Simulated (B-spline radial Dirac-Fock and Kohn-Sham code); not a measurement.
Binding energies of Lr³⁺ at several levels of theory

System: Lr³⁺ in the configuration [Rn] 5f12 6d2 (an excited configuration).

The density-functional columns are spherical, spin-unpolarised Dirac-Kohn-Sham results without Breit or QED terms: −ε is minus the orbital energy of the initial state and ΔSCF the difference of two total energies. The reference in the last column comes from Dirac-Fock energy differences between relaxed states, corrected for Breit and QED terms. All numbers are from a B-spline atomic structure program, in eV; a selection of levels is shown. The Kohn-Sham columns are given as differences from the reference. For the 1s level of heavy atoms much of the gap between ΔSCF and the reference is the Breit and QED part, -1104.4 eV here; for other levels the error of the functional can be larger.

```
level  PBE −ε − DF  PBE ΔSCF − DF  Dirac-Fock
    K       +286.4        +1230.7    153003.4
   L1       -161.8          +22.0     30139.1
   L2        -70.0         +177.0     29149.7
   L3       -155.2          +19.1     22405.0
   M1       -125.0          -70.0      7982.6
   M2        -96.3          -35.6      7529.5
   M3       -104.5          -55.6      5918.3
   M4        -79.0          -19.0      5226.2
   M5        -83.6          -27.3      4927.4
   N1        -77.0          -53.1      2233.0
   N2        -65.3          -41.1      2020.6
   N3        -63.9          -43.0      1573.8
   N4        -48.5          -27.0      1242.8
   N5        -48.2          -27.5      1164.9
   O1        -33.0          -20.7       567.0
   O2        -27.1          -14.9       476.2
   O3        -28.8          -17.7       359.2
   O4        -18.5           -8.0       224.8
   O5        -18.5           -8.2       207.2
 O6,7         -6.4           +2.4       54.30
   P1        -11.5           -3.5       116.1
   P2         -7.3           +0.2       85.14
   P3         -6.3           +0.4       63.62
 P4,5         -4.1           +1.1       31.20
```

Values without a named source are computed, but for edge energies of neutral atoms, which are taken from tables.
